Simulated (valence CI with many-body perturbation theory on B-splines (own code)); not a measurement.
Values are calculated unless marked as measured or tabulated.
**Sensitivity of CI+MBPT for Rf⁶³⁺**

Level of theory: relativistic CI+MBPT: five valence electrons over a frozen Dirac-Fock core [Kr], radial functions for each j: 6 s, 6 p, 5 d, 5 f, 1 g, with the one-electron correlation potential Σ1, the two-electron term Σ2, the three-electron term Σ3, Breit, model QED; selected CI, second order for the rest, scaled by the run's own slope (own B-spline code, finite nucleus).

The last digits are not significant, and no measured levels were compared; by estimate large intervals hold to a few tenths of a per cent, small ones and those within an open d or f shell to about a per cent. The list stops below the first excitations out of the core. Only levels of the ground parity were solved; by the run's estimate the other parity begins above the list, which can be wrong where configurations are misplaced.

The reference run has the lowest level (4d3/2^4 4d5/2) J=5/2 and an ionisation energy of 4289.12 eV. Its largest variational space holds 9996 state functions.

Levels are named by their leading jj configuration (3d3/2^4 stands for four electrons in 3d with j = 3/2), which in mixed levels can hold well under half, so a name can repeat and another be missing. Letters in brackets count levels of one name in rising energy.

Changed runs:
A. size limit of the variational space 10000 → 1500; second order for the rest on → off; scale of Σ2 1 → 1.2
B. correlating orbitals by l 3 3 3 3 1 → 5 4 5 2 0; logarithmic knot step 0.27 → 0.33
C. Davidson tolerance 2e-05 → 0.001
D. correlating orbitals by l 3 3 3 3 1 → 2 2 1 1 0; natural orbitals for correlation on → off (bad on purpose)

Excitation energies of the reference run in cm⁻¹, and shifts in cm⁻¹:

| Level | Reference | A | B | C | D |
| --- | --- | --- | --- | --- | --- |
| (4d3/2^3 4d5/2^2) J=5/2 [a] | 800142 | +1661 | -411 | 0 | -857 |
| (4d3/2^3 4d5/2^2) J=7/2 [a] | 856749 | +699 | +256 | 0 | -73 |
| (4d3/2^3 4d5/2^2) J=3/2 [a] | 866642 | +482 | +209 | 0 | +34 |
| (4d3/2^3 4d5/2^2) J=11/2 | 867937 | -919 | +145 | 0 | -288 |
| (4d3/2^3 4d5/2^2) J=9/2 | 894803 | +656 | +659 | 0 | +358 |
| (4d3/2^3 4d5/2^2) J=5/2 [b] | 915350 | +1640 | +1027 | 0 | +894 |
| (4d3/2^3 4d5/2^2) J=7/2 [b] | 934704 | +419 | +1045 | 0 | +909 |
| (4d3/2^3 4d5/2^2) J=1/2 | 941047 | -1090 | +1240 | 0 | +1212 |
| (4d3/2^3 4d5/2^2) J=3/2 [b] | 1033200 | +657 | +1625 | 0 | +2160 |
| (4d3/2^2 4d5/2^3) J=5/2 [a] | 1649430 | +1515 | -456 | 0 | -1107 |
| (4d3/2^2 4d5/2^3) J=7/2 [a] | 1697330 | +1256 | +201 | 0 | -424 |
| (4d3/2^2 4d5/2^3) J=11/2 | 1703210 | -142 | +57 | 0 | -688 |
| Ionisation energy (eV) | 4289.12 | +0.53 | -0.14 | 0 | -0.30 |

No effect on these energies: C.

Cost: 5 timed runs behind this took 35 to 53 s of wall time each (median 43 s), on one thread of Arm Neoverse V1. The hosts were shared with other jobs.
